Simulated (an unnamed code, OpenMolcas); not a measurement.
C5H9NO (SMILES CN1CCCC1=O): the energy, rung by rung

C5H9NO: 16 atoms, total charge 0, spin state singlet. SMILES: `CN1CCCC1=O`. The coordinates come from a PBE0-D4/def2-TZVP relaxation. This is one conformer, not always the lowest.

```xyz
16

C    -0.4412   -1.7149   -1.1813
N    -0.1554   -0.5170   -0.4502
C     0.8833   -0.4493    0.5473
C     0.9445    1.0409    0.8908
C    -0.4566    1.5455    0.5689
C    -0.9857    0.5619   -0.4573
O    -1.9756    0.6868   -1.1448
H    -1.2920   -1.5145   -1.8321
H     0.4168   -2.0165   -1.7895
H    -0.6950   -2.5420   -0.5081
H     0.6252   -1.0622    1.4233
H     1.8298   -0.8283    0.1506
H     1.6751    1.5321    0.2445
H     1.2458    1.2125    1.9240
H    -0.4952    2.5616    0.1781
H    -1.1239    1.5033    1.4357
```

Each level gives the energy change with the C4–H13 bond stretched from 1.092 to 1.256 Å (eV). The values are calculated.

| level | kind | program | value (eV) | less CCSD(T)/6-31G* | CPU time (all runs) |
| --- | --- | --- | --- | --- | --- |
| SVWN5/6-31G* (spherical functions) (restricted) | LDA | unnamed code | 0.27 | -0.03 | 21 s |
| PBE/6-31G* (spherical functions) (restricted) | GGA | OpenMolcas | 0.27 | -0.03 | - |
| M06-L/6-31G* (spherical functions) (restricted) | meta-GGA | OpenMolcas | 0.31 | +0.01 | - |
| M06-2X/6-31G* (spherical functions) (restricted) | hybrid meta-GGA | OpenMolcas | 0.33 | +0.03 | - |
| B3LYP/6-31G* (Cartesian functions) (restricted) | global hybrid | OpenMolcas | 0.31 | +0.01 | - |
| CAM-B3LYP/6-31G* (spherical functions) (restricted) | range-separated hybrid | unnamed code | 0.33 | +0.03 | 43 s |
| B2PLYP/6-31G* (spherical functions) (restricted) | double hybrid | unnamed code | 0.33 | +0.03 | 53 s |
| MP2/6-31G* (spherical functions) (restricted) | perturbation theory | OpenMolcas | 0.33 | +0.03 | - |
| CCSD(T)/6-31G* (spherical functions) (restricted) | coupled cluster or CI | unnamed code | 0.30 | 0.00 | 5.5 min |
| CCSD/6-31G* (spherical functions) (restricted) | coupled cluster or CI | unnamed code | 0.31 | +0.01 | 3.3 min |

Differences are taken from CCSD(T)/6-31G* (spherical functions) (restricted) for orientation; it has basis-set and higher-order errors of its own. The first shape isn't each level's own minimum. The values span 0.27 to 0.33 eV. CPU times are rough (shared hosts, several kinds of processor): they show what a rung costs within a factor of a few.

Hardware for the timed runs behind this: one thread of Arm Neoverse V2. The machines were shared with other jobs. The unnamed code was a development build.
